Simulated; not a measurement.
All-electron atom: Cn I in [Hg] 5f14 6p4 6d10 7s2 6f2 (a chosen configuration; the ground configuration is not known). All-electron calculation, scalar-relativistic Kohn-Sham, PBEsol, spin-unpolarised, spherical densities, point nucleus. Program: a radial shooting solver on a logarithmic mesh with Libxc functionals.

Local quantities along the radius. ELF = 1/(1 + alpha^2) is the electron localisation function; alpha = (tau - tau_W)/tau_unif compares the Pauli kinetic energy density with that of the uniform gas. tau is taken from the large components.

```
   r/bohr * ELF (the largest magnitude, 1, reaches the edge; | marks zero)
0.0005334 |                                                      *
0.0007646 |                                                      *
 0.001096 |                                                      *
 0.001558 |                                                      *
 0.002233 |                                                      *
 0.003176 |                                                      *
 0.004552 |                                                     *
 0.006524 |                                                *
 0.009277 |                              *
   0.0133 |                 *
  0.01891 |                           *
   0.0271 |                                        *
  0.03884 |                                  *
  0.05523 |                  *
  0.07917 |                                 *
   0.1126 |                                *
   0.1613 |                   *
   0.2313 |                                      *
   0.3288 |                   *
   0.4713 |                              *
   0.6702 |                              *
   0.9606 |                     *
    1.377 |                           *
    1.958 |                           *
    2.806 |               *
     3.99 *
    5.719 *
    8.197 |*
    11.66 |*
    16.71 *
    23.75 *
```

On this mesh the ELF has minima near r = 0.013, 0.055, 0.16, 0.39, 0.96 bohr, which separate the shells, and maxima near 0.027 (0.75), 0.094 (0.69), 0.23 (0.70), 0.56 (0.65), 1.6 (0.53).

The run behind this took 0.34 s (wall time) on one thread of Intel Xeon Platinum 8259CL. The host was shared with other jobs.
